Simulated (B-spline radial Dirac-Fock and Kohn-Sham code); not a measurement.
# Radiative decay of the 3d5/2 hole in Db⁷⁺

System: the Db⁷⁺ ion, [Rn] 5f12 (tabulated as the ground configuration, which this calculation does not bear out).

These are calculated numbers from a B-spline atomic structure program; the model is one-electron (LDA, Dirac) transition rates at Dirac-Fock energies.

| line | multipole | energy (eV) | rate (s⁻¹) | share (%) |
| --- | --- | --- | --- | --- |
| M5-N3 | E1 | 3521.0 | 1.46e+13 | 2.42 |
| M5-N6 | E1 | – | 2.52e+13 | 4.18 |
| M5-N7 | E1 | – | 4.94e+14 | 82.0 |
| M5-O3 | E1 | 4812.0 | 3.74e+12 | 0.622 |
| M5-O6 | E1 | 5136.4 | 3.08e+12 | 0.511 |
| M5-O7 | E1 | 5140.1 | 6.06e+13 | 10.1 |
| M5-P3 | E1 | 5140.9 | 7.54e+11 | 0.125 |

The listed lines hold 100.0 % of the radiative rate. A dash stands for an energy that rests on an unreliable hole state. The radiative width is 0.396 eV in the length form and 0.397 eV in the velocity form; the two differ because the transition energies are not eigenvalue differences of the potential that gave the orbitals.
